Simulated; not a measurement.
The numbers below are computed, except where a source is named.
Np+, 92 electrons, occupied as [Hg] 5f4 6p5 6d1 7s1 6f1 (not the ground configuration).

Code: a radial shooting solver on a logarithmic mesh with Libxc functionals. Model: scalar-relativistic Kohn-Sham, PBEsol, spin-polarised, spherical densities, finite nucleus; open shells are filled with parallel spins first (spin-orbit coupling, left out, can overturn this in heavy ions); Fermi nuclear charge, rms radius 5.7436 fm.

Energy parts (Ry):
total: -57480.2506
kinetic: 67804.5868
electron-nucleus: -145610.1958
Hartree: 21272.8112
exchange-correlation: -947.4527

Orbitals (lengths in bohr, moments of r in powers of bohr; <r^-3> diverges for s and p1/2; r(90%) holds 90 % of the orbital's charge):
\begin{tabular}{lrrrrrr}
orbital & occ. & eigenvalue (Ry) & <r^-3> & <r^4> & <1/r> & r(90%) \\ \hline
1s up & 1 & -8746.368 & - & 1.852e-07 & 124.9 & 0.0249 \\
1s down & 1 & -8746.364 & - & 1.852e-07 & 124.9 & 0.0249 \\
2s up & 1 & -1643.254 & - & 0.00002523 & 29.46 & 0.0882 \\
2s down & 1 & -1643.250 & - & 0.00002522 & 29.46 & 0.0882 \\
2p up & 3 & -1361.468 & 49710 & 0.00002317 & 24.49 & 0.0862 \\
2p down & 3 & -1361.464 & 49710 & 0.00002317 & 24.49 & 0.0862 \\
3s up & 1 & -417.2155 & - & 0.0008890 & 10.85 & 0.214 \\
3s down & 1 & -417.1839 & - & 0.0008890 & 10.85 & 0.214 \\
3p up & 3 & -339.1571 & 12110 & 0.001067 & 9.456 & 0.224 \\
3p down & 3 & -339.1242 & 12110 & 0.001067 & 9.456 & 0.224 \\
3d up & 5 & -272.2705 & 1333 & 0.0008250 & 8.764 & 0.211 \\
3d down & 5 & -272.2436 & 1333 & 0.0008249 & 8.764 & 0.211 \\
4s up & 1 & -107.7835 & - & 0.01787 & 4.742 & 0.450 \\
4s down & 1 & -107.7589 & - & 0.01787 & 4.741 & 0.450 \\
4p up & 3 & -82.27695 & 3202 & 0.02493 & 4.162 & 0.490 \\
4p down & 3 & -82.25473 & 3201 & 0.02492 & 4.162 & 0.490 \\
4d up & 5 & -56.91313 & 322.0 & 0.03124 & 3.760 & 0.521 \\
4d down & 5 & -56.88872 & 322.0 & 0.03121 & 3.760 & 0.520 \\
4f up & 7 & -30.16786 & 72.28 & 0.03543 & 3.418 & 0.538 \\
4f down & 7 & -30.13342 & 72.29 & 0.03532 & 3.418 & 0.537 \\
5s up & 1 & -24.94512 & - & 0.3189 & 2.145 & 0.922 \\
5s down & 1 & -24.83624 & - & 0.3165 & 2.150 & 0.920 \\
5p up & 3 & -17.01557 & 766.1 & 0.5277 & 1.848 & 1.05 \\
5p down & 3 & -16.87594 & 771.5 & 0.5221 & 1.854 & 1.04 \\
5d up & 5 & -8.75080 & 62.91 & 1.077 & 1.535 & 1.25 \\
5d down & 5 & -8.57373 & 63.64 & 1.059 & 1.542 & 1.25 \\
6s up & 1 & -4.72667 & - & 7.310 & 0.9253 & 2.02 \\
6s down & 1 & -4.48306 & - & 7.366 & 0.9245 & 2.02 \\
6p up & 3 & -2.77729 & 130.1 & 16.80 & 0.7436 & 2.49 \\
6p down & 2 & -2.54490 & 128.1 & 17.28 & 0.7392 & 2.51 \\
5f up & 4 & -1.36184 & 6.494 & 9.452 & 0.9884 & 2.13 \\
5f down & 0 & -1.13618 & 6.592 & 9.845 & 0.9919 & 2.14 \\
7s up & 1 & -1.00122 & - & 221.8 & 0.3788 & 4.74 \\
6d up & 1 & -0.99561 & 6.165 & 89.01 & 0.4956 & 3.80 \\
7s down & 0 & -0.83606 & - & 224.6 & 0.3725 & 4.77 \\
6d down & 0 & -0.80167 & 5.738 & 97.18 & 0.4833 & 3.90 \\
7p up & 0 & -0.60579 & 19.37 & 667.5 & 0.2897 & 6.28 \\
7d up & 0 & -0.28119 & 0.7397 & 4728 & 0.1729 & 10.2 \\
6f up & 1 & -0.19287 & 0.1037 & 6718 & 0.1579 & 11.3 \\
\end{tabular}

The highest occupied level is 6f up at -2.624 eV. The configuration is held as typed, so some empty levels lie below it. Summed over all electrons, <r^2> = 134.0 bohr^2, which gives a Langevin (diamagnetic) susceptibility term of -106 x 10^-6 cm^3/mol. Spin moment in Bohr magnetons: 8. The spin density at the nucleus is 233.1 e/bohr^3 (1s -0.8, 2s -1.1, 3s -8.3, 4s 8.4, 5s -38.3, 6s 3.1, 7s 270.0). The density falls to 0.001 e/bohr^3 at r = 4.73 bohr. The electron density at the nucleus is 7.456e+06 e/bohr^3 (large components only).

Cost: the run behind this took 0.43 s of wall time on one thread (processor not recorded).
